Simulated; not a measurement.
Fr I, configuration [Rn] 7s1.

Method: scalar-relativistic Kohn-Sham, Slater X-alpha with alpha = 0.689, spin-polarised, spherical densities, point nucleus; open shells are filled with parallel spins first (spin-orbit coupling, left out, can overturn this in heavy ions); computed with a radial shooting solver on a logarithmic mesh with Libxc functionals.

Energy parts (eV):
part                   energy
total              -659893.69
kinetic             760401.62
electron-nucleus  -1658613.71
Hartree             249748.70
exchange            -11430.31

Orbitals (lengths in bohr, moments of r in powers of bohr):
\begin{tabular}{lrrr}
orbital & occ. & eigenvalue (eV) & <r^4> \\ \hline
1s up & 1 & -101372.3 & 2.620e-07 \\
1s down & 1 & -101372.3 & 2.620e-07 \\
2s up & 1 & -18549.31 & 0.00003685 \\
2s down & 1 & -18549.31 & 0.00003685 \\
2p up & 3 & -15679.84 & 0.00003194 \\
2p down & 3 & -15679.84 & 0.00003194 \\
3s up & 1 & -4575.462 & 0.001309 \\
3s down & 1 & -4575.461 & 0.001309 \\
3p up & 3 & -3767.132 & 0.001507 \\
3p down & 3 & -3767.131 & 0.001507 \\
3d up & 5 & -3005.908 & 0.001157 \\
3d down & 5 & -3005.907 & 0.001157 \\
4s up & 1 & -1105.739 & 0.02746 \\
4s down & 1 & -1105.737 & 0.02746 \\
4p up & 3 & -841.1754 & 0.03743 \\
4p down & 3 & -841.1736 & 0.03743 \\
4d up & 5 & -555.0471 & 0.04837 \\
4d down & 5 & -555.0451 & 0.04837 \\
4f up & 7 & -244.1773 & 0.06399 \\
4f down & 7 & -244.1753 & 0.06399 \\
5s up & 1 & -221.1575 & 0.5566 \\
5s down & 1 & -221.1536 & 0.5566 \\
5p up & 3 & -142.7383 & 0.9420 \\
5p down & 3 & -142.7324 & 0.9419 \\
5d up & 5 & -56.7940 & 2.342 \\
5d down & 5 & -56.7855 & 2.342 \\
6s up & 1 & -27.7311 & 17.91 \\
6s down & 1 & -27.7123 & 17.66 \\
6p up & 3 & -11.4508 & 56.52 \\
6p down & 3 & -11.3211 & 51.70 \\
7s up & 1 & -2.1282 & 1944 \\
7s down & 0 & -0.8416 & 2607 \\
\end{tabular}

The highest occupied level is 7s up at -2.128 eV. Summed over all electrons, <r^2> = 101.4 bohr^2, which gives a Langevin (diamagnetic) susceptibility term of -80.3 x 10^-6 cm^3/mol.

Run time: the run behind this took 0.44 s (wall time) on one thread (processor not recorded).
